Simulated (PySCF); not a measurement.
Intended: SZn, singlet, geometry from GFN2-xTB (such geometries of metal compounds can be far from the true shape), MN15/aug-cc-pVDZ in PySCF.

Input for PySCF:
```python
from pyscf import gto, scf, dft

mol = gto.Mole()
mol.atom = '''
    Zn   -0.00000000   -0.00000000   -0.71518296
    S     0.00000000    0.00000000    1.34096805
'''
mol.basis = 'aug-cc-pvdz'
mol.verbose = 5
mol.build()

mf = dft.RKS(mol)
mf0 = mf
mf = mf0.density_fit(auxbasis='def2-universal-jkfit')
mf0.xc = 'mn15'
mf.kernel()
mf.analyze()
```

It wrote (shortened):

```
PySCF version 2.14.0

[INPUT] verbose = 5
[INPUT] max_memory = 4000
[INPUT] num. atoms = 2
[INPUT] num. electrons = 46
[INPUT] charge = 0
[INPUT] spin (= nelec alpha-beta = 2S) = 0
[INPUT] symmetry False subgroup None
[INPUT] Mole.unit = angstrom
[INPUT] Symbol           X                Y                Z      unit          X                Y                Z       unit  Magmom
[...]
[INPUT] ---------------- BASIS SET ----------------
[INPUT] l, kappa, [nprim/nctr], expnt,             c_1 c_2 ...
[INPUT] Zn
[...]
                                871523.4          6.64741e-05 -2.05272e-05 7.754163e-06 1.552973e-06 -4.336894e-06
                                198335            0.0003494962 -0.0001079859 4.076019e-05 8.161259e-06 -2.197572e-05
                                56176.31          0.001473832 -0.0004558577 0.0001722811 3.450747e-05 -9.747392e-05
                                18325.82          0.00533833 -0.001657758 0.000625937 0.0001253275 -0.0003331615
                                6614.955          0.01712708 -0.005368492 0.002032855 0.000407299 -0.001166192
                                2579.199          0.04894085 -0.01571249 0.005954646 0.001192734 -0.003119308
                                1068.849          0.1217934 -0.04122558 0.0157664 0.00316314 -0.009239504
                                465.1045          0.2476589 -0.09406459 0.03637638 0.007303942 -0.01855471
                                210.413           0.3582431 -0.1719954 0.06892343 0.01391279 -0.04281189
                                97.61629          0.2798174 -0.1958523 0.08238093 0.0167062 -0.03571095
                                44.3802           0.06857491 0.04532907 -0.0201136 -0.004035586 -0.0163835
                                21.42308          -0.001311092 0.5244442 -0.3252526 -0.06968861 0.2644664
                                10.30891          0.001914001 0.5006142 -0.4602899 -0.1030105 0.2086588
                                4.553645          -0.000875922 0.08945527 0.1635546 0.04471442 -0.01774382
                                2.132821          0.0003740096 -0.002146262 0.7297118 0.2150027 -1.353873
                                0.929697          -0.0001401399 0.002112113 0.3769751 0.2220163 0.8182926
                                0.192147          4.757132e-05 -0.000413398 0.01433224 -0.3114776 1.695036
                                0.087595          -3.642711e-05 0.0003209752 -0.00667121 -0.5693429 -1.388656
[...]
[...]
converged SCF energy = -2173.35276286779
Total Energy =                       -2173.352762867790716
[...]
1 S 4dx2-y2      0.00000   0.00000   0.01483   0.00000  -0.00000
               #86
0 Zn 1s          0.00006
0 Zn 2s         -0.00040
0 Zn 3s          0.00041
0 Zn 4s          0.00050
0 Zn 5s         -0.01546
0 Zn 6s         -0.03729
0 Zn 7s         -0.00941
0 Zn 2px         0.00000
0 Zn 2py        -0.00000
0 Zn 2pz        -0.00006
0 Zn 3px         0.00000
0 Zn 3py        -0.00000
0 Zn 3pz         0.00012
0 Zn 4px        -0.00000
0 Zn 4py        -0.00000
0 Zn 4pz         0.11577
0 Zn 5px         0.00000
0 Zn 5py         0.00000
0 Zn 5pz         0.01926
0 Zn 6px         0.00000
0 Zn 6py         0.00000
0 Zn 6pz        -0.04397
0 Zn 7px        -0.00000
0 Zn 7py         0.00000
0 Zn 7pz        -0.00781
0 Zn 3dxy        0.00000
0 Zn 3dyz       -0.00000
0 Zn 3dz^2      -0.00294
0 Zn 3dxz        0.00000
0 Zn 3dx2-y2     0.00000
0 Zn 4dxy        0.00000
0 Zn 4dyz        0.00000
0 Zn 4dz^2      -0.03319
0 Zn 4dxz        0.00000
0 Zn 4dx2-y2     0.00000
0 Zn 5dxy       -0.00000
0 Zn 5dyz       -0.00000
0 Zn 5dz^2       0.10573
0 Zn 5dxz       -0.00000
0 Zn 5dx2-y2    -0.00000
0 Zn 6dxy       -0.00000
0 Zn 6dyz       -0.00000
0 Zn 6dz^2      -0.00940
0 Zn 6dxz       -0.00000
0 Zn 6dx2-y2    -0.00000
0 Zn 4f-3       -0.00000
0 Zn 4f-2        0.00000
0 Zn 4f-1        0.00000
0 Zn 4f+0       -0.73320
0 Zn 4f+1        0.00000
0 Zn 4f+2        0.00000
0 Zn 4f+3        0.00000
0 Zn 5f-3        0.00000
0 Zn 5f-2       -0.00000
0 Zn 5f-1       -0.00000
0 Zn 5f+0        0.65468
0 Zn 5f+1       -0.00000
0 Zn 5f+2       -0.00000
0 Zn 5f+3       -0.00000
1 S 1s          -0.00004
1 S 2s           0.00043
1 S 3s           0.00069
1 S 4s          -0.01489
1 S 5s           0.01248
1 S 2px          0.00000
1 S 2py          0.00000
1 S 2pz         -0.00028
1 S 3px          0.00000
1 S 3py         -0.00000
1 S 3pz         -0.00144
1 S 4px          0.00000
1 S 4py         -0.00000
1 S 4pz         -0.01838
1 S 5px         -0.00000
1 S 5py         -0.00000
1 S 5pz          0.00749
1 S 3dxy         0.00000
1 S 3dyz        -0.00000
1 S 3dz^2       -0.05165
1 S 3dxz        -0.00000
1 S 3dx2-y2      0.00000
1 S 4dxy         0.00000
1 S 4dyz        -0.00000
1 S 4dz^2        0.02258
1 S 4dxz        -0.00000
1 S 4dx2-y2      0.00000
 ** Mulliken pop on meta-lowdin orthogonal AOs  **
 ** Mulliken pop  **
 ** Mulliken atomic charges  **
charge of    0Zn =      0.84805
charge of    1S =     -0.84805
Dipole moment(X, Y, Z, Debye):  0.00000, -0.00000, -4.79662
```

Task: Find the mistake and give the fix.

Result: xc was set on the first object after density_fit() had made a second one. The run ends without an error, but with the wrong result: -2173.35276 Eh against -2177.75552 Eh for the correct input (4.40 Eh). Signs: functional in use LDA,VWN in place of mn15. Mend: set xc ahead of density_fit().
```diff
 mf = dft.RKS(mol)
-mf0 = mf
-mf = mf0.density_fit(auxbasis='def2-universal-jkfit')
-mf0.xc = 'mn15'
+mf.xc = 'mn15'
 mf.kernel()
```
